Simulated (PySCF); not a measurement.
# `FC(Br)(Br)Br`: ΔSCF against reference XPS values

What was measured (core binding energies): C 1s of C2 296.28 eV [1]; C 1s of C2 296.28 eV [2]. Sources and the comparison follow the method.

Compound: CBr₃F.
Structure used (PBE0-D3(BJ)/def2-TZVP), in Å, numbered top down from 1:
```
atom  x, y, z in Å
F1    -1.2848   -0.0190   -0.6240
C2    -0.0842   -0.0131   -0.0501
Br3    1.1667   -0.8771   -1.2433
Br4   -0.2025   -0.9769    1.6206
Br5    0.4341    1.8223    0.2618
```

Method: PySCF 2.14.0, delta-SCF UKS SCAN, pcX-3 on the ionised atom, pcseg-2 elsewhere, spin-free X2C. Vertical ΔSCF values, vacuum level as zero.

```csv
atom,environment,level,this calculation (eV),reference (eV),difference (eV),source
C2,sp3 C–F carbon,C 1s,296.39,296.28,+0.11,[1]
C2,sp3 C–F carbon,C 1s,296.39,296.28,+0.11,[2]
```

[1] measured, gas; Thomas, Saethre, Boerve, Bozek, Huttula, Kukk, J. Phys. Chem. A 2004, 108, 4983 (carbon 1s photoelectron spectroscopy of halomethanes) Note: vertical.
[2] measured, gas; Wang, Chong, Molecules 2025, 30, 2887 (The role of exchange energy in modeling core-electron binding energies of strongly polar bonds) Note: vertical.

Q: How well does this level of theory reproduce the measurements here?

A: The one measured value differs by +0.11 eV, too little evidence for a typical error. The calculation is vertical and has no vibrational structure, and measured positions depend on the energy calibration.

Q: What does the calculation give for the levels without a reference value here?

A: F1 F 1s 693.93 eV.

No level of bromine is listed. Isolated species at its PBE0-D3(BJ)/def2-TZVP geometry, gas phase.

On one thread of an Arm Neoverse V1 (shared host), this took 21 s wall and 0.87 GiB of memory at its peak.
